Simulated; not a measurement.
Consider the redistribution: `C[CH2][AlH][SiH3]` + `[NH2][In]([Cl])[O][SiH3]` → `[SiH3][O][AlH][SiH3]` + `C[CH2][In]([NH2])[Cl]`.

Isolated molecules relaxed with PBE0-D4/def2-TZVP; ΔE leaves out vibrations. CCSD(T)/CBS is the MP2 limit (def2-TZVPP, def2-QZVPP) plus CCSD(T) − MP2 in def2-TZVPP, frozen cores. DFT in def2-TZVPP. def2 core potentials past Kr. For In outer-core shells are correlated without core-valence functions, which leaves a few kJ/mol of doubt a bond. One conformer a species, not always the lowest.

| level | ΔE (kJ/mol) | difference from CCSD(T)/CBS |
| --- | --- | --- |
| r2SCAN-D4 | -121.2 | 0.3 |
| PBE0-D4 | -118.7 | 2.8 |
| ωB97M-V | -120.8 | 0.7 |
| B2PLYP | -124.8 | -3.3 |
| r2SCAN | -121.5 | 0.0 |
| PBE0 | -119.3 | 2.2 |
| HF/def2-TZVPP | -122.7 | -1.2 |
| MP2/def2-TZVPP | -127.7 | -6.2 |
| SCS-MP2/def2-TZVPP | -125.4 | -3.9 |
| CCSD/def2-TZVPP | -124.0 | -2.5 |
| CCSD(T)/def2-TZVPP | -122.1 | -0.6 |
| MP2/def2-QZVPP | -127.5 | -6.0 |
| SCS-MP2/def2-QZVPP | -125.1 | -3.6 |
| HF/CBS(def2) | -123.1 | -1.6 |
| MP2/CBS(def2) | -127.1 | -5.6 |
| CCSD/CBS(def2) | -123.4 | -1.9 |
| CCSD(T)/CBS | -121.5 | 0 |

Largest T1 diagnostic among the species: 0.014.

CCSD(T)/CBS has its own doubt, a few kJ/mol and more with outer-core shells, so smaller differences from it don't rank the levels.

Wall times of runs on species here (10 to 13 atoms): PBE0-D4/def2-TZVPP single point (4 runs), 2.4 to 23 s each on 2 to 4 threads, plus one NVIDIA H100 GPU for one of the runs; PBE0-D4/def2-TZVP vibrational analysis, 3.5 min on 4 threads. They ran on various AMD EPYC and Arm Neoverse processors. The hosts and some GPUs were shared with other jobs. The program was a development build.
